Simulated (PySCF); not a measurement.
States of one metal complex from SC-NEVPT2 in the d shell, PySCF, above the ground state:

```json
{"2S+1": "3", "degeneracy": "1", "energy / cm⁻¹": "0", "f (electric dipole)": "–"}
{"2S+1": "3", "degeneracy": "2", "energy / cm⁻¹": "3115", "f (electric dipole)": "0"}
{"2S+1": "1", "degeneracy": "2", "energy / cm⁻¹": "10095", "f (electric dipole)": "–"}
{"2S+1": "1", "degeneracy": "2", "energy / cm⁻¹": "12045", "f (electric dipole)": "–"}
{"2S+1": "1", "degeneracy": "1", "energy / cm⁻¹": "12752", "f (electric dipole)": "–"}
{"2S+1": "3", "degeneracy": "1", "energy / cm⁻¹": "13883", "f (electric dipole)": "1.4e-03"}
{"2S+1": "3", "degeneracy": "2", "energy / cm⁻¹": "13903", "f (electric dipole)": "2.7e-05"}
{"2S+1": "3", "degeneracy": "1", "energy / cm⁻¹": "14081", "f (electric dipole)": "0"}
{"2S+1": "3", "degeneracy": "2", "energy / cm⁻¹": "18332", "f (electric dipole)": "0"}
{"2S+1": "1", "degeneracy": "1", "energy / cm⁻¹": "18847", "f (electric dipole)": "–"}
{"2S+1": "1", "degeneracy": "2", "energy / cm⁻¹": "22738", "f (electric dipole)": "–"}
{"2S+1": "1", "degeneracy": "2", "energy / cm⁻¹": "23863", "f (electric dipole)": "–"}
```

Which of these complexes, all computed at model or optimised geometries, gave the data?
A. [V(SH)4]- (d2, tetrahedral)
B. [Ni(OH)4]2- (d8, tetrahedral)
C. V(CN)3 (d2, trigonal planar)
D. [V(SH)6]3- (d2, octahedral)

C. V(CN)3 (d2, trigonal planar) has 3A2', then 3E'' at 3115, 1E' at 10095 cm⁻¹ (NEVPT2). The others: [V(SH)6]3- (d2, octahedral) has 3Ag (from 3T1g), then 3Eg (from 3T1g) at 61, 1Eg (from 1T2g) at 10662 cm⁻¹ (NEVPT2); [Ni(OH)4]2- (d8, tetrahedral) has 3T1-like, then 3T1-like at 2578, 3T2-like at 3158 cm⁻¹ (NEVPT2); [V(SH)4]- (d2, tetrahedral) has 3B (from 3A2), then 3E (from 3T2) at 5537, 1A (from 1E) at 8072 cm⁻¹ (NEVPT2).

On V(CN)3: The geometry is a model, and the complex may not exist in this form. An active orbital has only 0.72 squared overlap with the free ion's shell, so the metal shell alone is a small active space here. NEVPT2 on the d shell alone tends to put d–d bands too high for such charged or covalently bound ions.

Time and hardware: 4 timed runs behind this (inputs of 7 to 13 atoms) needed 7.4 to 24 s of wall time each, on one thread of various AMD EPYC and Arm Neoverse processors. The hosts were shared with other jobs, which can slow a run.
